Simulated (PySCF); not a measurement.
Dipole moment (D) of eight silicon and germanium compounds: PBE beside PBE0, computed with PySCF for isolated molecules in the bases named; differences from unrounded values. The eight are the first of their class met in an unordered collection, after screening for sound electronic states; none was chosen by its value, except that the dipole had to exceed 0.05 D. Each molecule has one DFT geometry for both levels.

```
molecule                                                  basis  PBE0   PBE  difference
----------------------------------------------------  ---------  ----  ----  ----------
C₃H₇NSi, SMILES [SiH3]N1C=CC1                         def2-TZVP  0.40  0.39        0.00
C3H7ClOSi, SMILES [Si@H](O)(C(=C)Cl)C                 def2-TZVP  1.32  1.25       -0.08
CH₅ClFNSi₂, SMILES F[Si@@H]1CN[Si@H]1Cl               def2-TZVP  1.97  2.00        0.03
ClH₅OSi₂, SMILES [SiH3]O[SiH2]Cl                      def2-TZVP  0.94  0.89       -0.06
Si(AsH2)(F)3 (AsF3H2Si), SMILES [AsH2][Si](F)(F)F     def2-TZVP  2.20  2.08       -0.12
C2H4Cl2Si2, SMILES C#C[Si]([SiH3])(Cl)Cl              def2-TZVP  2.11  1.96       -0.14
Si(F)(Br)(OH)(NH2) (BrFH3NOSi), SMILES N[Si](O)(F)Br  def2-TZVP  3.14  3.07       -0.07
Si(Cl)2(Me)(OH) (CH4Cl2OSi), SMILES C[Si](O)(Cl)Cl    def2-TZVP  0.98  0.99        0.01
```

PBE lies below PBE0 in 5 and above it in 2 of the eight; the mean signed difference is -0.05 and the largest -0.14 D.
